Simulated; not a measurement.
Coupled-cluster diagnostics for the cluster Si2C4⁺.

Geometry of the doublet (PBE-D4/def2-SVP):

```xyz
6

Si   -2.524    1.261   -0.204
Si   -1.392   -1.164   -0.185
C    -0.827    0.733   -0.054
C     2.860   -0.521    0.267
C     0.319    0.061    0.035
C     1.564   -0.368    0.142
```

Correlated methods freeze 14 core orbitals. Another isomer (doublet) lies 2.02 eV lower at PBE0-D4/def2-TZVP; other spin states weren't run for this one.

Task: Estimate the CCSD(T) correlation energy, the shares of MP2 and (T), T1 and the reference's ⟨S²⟩ for: charge 1, doublet, own geometry in def2-TZVPP; and the rough time on 4 threads of Arm Neoverse V2 on a shared host.

Result: 
```tsv
state	basis	correlation (eV)	MP2 share (%)	(T) share (%)	T1	⟨S²⟩ (pure)	wall time	remarks
charge 1, doublet, own geometry	def2-TZVPP	-21.866	89.1	7.0	0.037	0.91 (0.75)	3.3 min	spin-contaminated
```
Customary marks for T1 are 0.02 (closed shells), 0.045 (open shells) and about 0.05 (3d metals). T1 exceeds 0.02 in 1 of 1 rows and 0.045 in 0; the higher it lies, the less the single-reference result can be trusted.
